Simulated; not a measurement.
The numbers below are computed, except where a source is named.
Species: Og. Configuration: [Rn] 5f14 6d10 7p6 6f2 (a chosen configuration; the ground configuration is not known). Level of theory: Dirac Kohn-Sham, exchange-only LDA, spin-unpolarised, spherical densities, finite nucleus; open shells are shared between the two j in proportion to 2j + 1; Fermi nuclear charge, rms radius 6.14 fm (estimated from 0.836 A^(1/3) + 0.57 fm) (a radial shooting solver on a logarithmic mesh with Libxc functionals). Some entries of the table are withheld. Estimate them.

orbital      occ.  eigenvalue (Ry)  <r^2> (bohr^2)  <1/r> (bohr^-1)
1s1/2           2        -16272.98       0.0001160            214.6
2s1/2           2        -3399.415             (1)            58.83
2p1/2           2        -3335.418        0.001008            60.76
2p3/2           4        -2250.791        0.002155            30.63
3s1/2           2        -923.8118         0.01092            20.21
3p1/2           2        -887.8461        0.009377              (2)
3p3/2           4        -623.1308         0.01536              (3)
3d3/2           4        -561.9863         0.01116            12.47
3d5/2           6        -520.1268         0.01265            11.44
4s1/2           2        -272.5098         0.04913            8.504
4p1/2           2        -253.8247         0.04703              (4)
4p3/2           4        -177.0313         0.07074              (5)
4d3/2           4        -146.9231         0.06645            5.652
4d5/2           6        -135.3318         0.07296            5.279
4f5/2           6        -95.97597         0.06127            5.075
4f7/2           8        -92.50586         0.06407            4.937
5s1/2           2        -76.01797          0.1862            3.939
5p1/2           2        -67.24491          0.1902            3.866
5p3/2           4        -44.28724          0.2806            2.819
5d3/2           4        -31.25201          0.3087            2.624
5d5/2           6        -28.14805          0.3385            2.469
6s1/2           2        -17.00533          0.7223            1.802
6p1/2           2        -13.54467          0.7954            1.705
5f5/2           6        -12.49390          0.4237            2.140
5f7/2           8        -11.77264          0.4435            2.083
6p3/2           4         -8.03981           1.235            1.267
6d3/2           4         -3.79324           1.757            1.050
6d5/2           6         -3.26535           1.979           0.9811
7p1/2           2         -1.82507           4.382           0.6635
7p3/2           4         -0.99191           7.631           0.4842
6f5/2    0.857143         -0.01627           103.9           0.2122
6f7/2     1.14286         -0.01163           163.6           0.1551

Answer. 
(1) 2s1/2 <r^2> (bohr^2): 0.001627
(2) 3p1/2 <1/r> (bohr^-1): 20.56
(3) 3p3/2 <1/r> (bohr^-1): 12.57
(4) 4p1/2 <1/r> (bohr^-1): 8.519
(5) 4p3/2 <1/r> (bohr^-1): 5.816

Timing: the run behind this took 0.26 s of wall time on one thread (processor not recorded).
